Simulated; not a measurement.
The numbers below are computed, except where a source is named.
The protactinium ion Pa57+, 34 electrons, occupied as [Ar] 3d10 4s2 4p4.

Level of theory: scalar-relativistic Kohn-Sham, PBE, spin-unpolarised, spherical densities, point nucleus (a radial shooting solver on a logarithmic mesh with Libxc functionals).

Energy parts (hartree):
| part | energy |
|---|---|
| total | -24603.9159 |
| kinetic | 29264.8916 |
| electron-nucleus | -57804.3121 |
| Hartree | 4267.2620 |
| exchange-correlation | -331.7574 |

Orbitals (lengths in bohr, moments of r in powers of bohr; r(max) is where P^2 peaks; r(90%) holds 90 % of the orbital's charge):
orbital  occ.  eigenvalue (hartree)  r(90%)    r(max)       <r^4>  <1/r>
1s          2             -4275.395  0.0256  0.008273   2.068e-07  120.7
2s          2             -893.1866  0.0908   0.04904  0.00002829  28.45
2p          6             -764.3773  0.0883   0.04181  0.00002547  23.85
3s          2             -308.8235   0.217    0.1378   0.0009363  10.66
3p          6             -272.6194   0.225    0.1399    0.001081  9.375
3d         10             -242.0947   0.210    0.1138   0.0008020  8.709
4s          2             -148.9354   0.416    0.2909     0.01310  5.194
4p          4             -135.4130   0.437    0.3042     0.01586  4.705
4d          0             -123.2703   0.439    0.2972     0.01585  4.398
5s          0             -87.45245   0.685    0.5126     0.09973  3.054

The highest occupied level is 4p at -3684.8 eV. Summed over all electrons, <r^2> = 1.076 bohr^2, which gives a Langevin (diamagnetic) susceptibility term of -0.852 x 10^-6 cm^3/mol. For comparison, the ionisation energy in NIST's Atomic Spectra Database is 3637 eV (theoretical). In exact Kohn-Sham theory the highest level is minus the ionisation energy, but local and semilocal functionals leave it too shallow, through self-interaction and a potential that decays too fast; potentials with the right tail come closer. The density falls to 0.001 e/bohr^3 at r = 0.79 bohr.

Beside tabulated values, note that spin-unpolarised runs miss the spin-polarisation part of the exchange energy of open shells, and scalar-relativistic runs lack spin-orbit coupling.

Time and hardware: the run behind this took 0.11 s of wall time on one thread (processor not recorded).
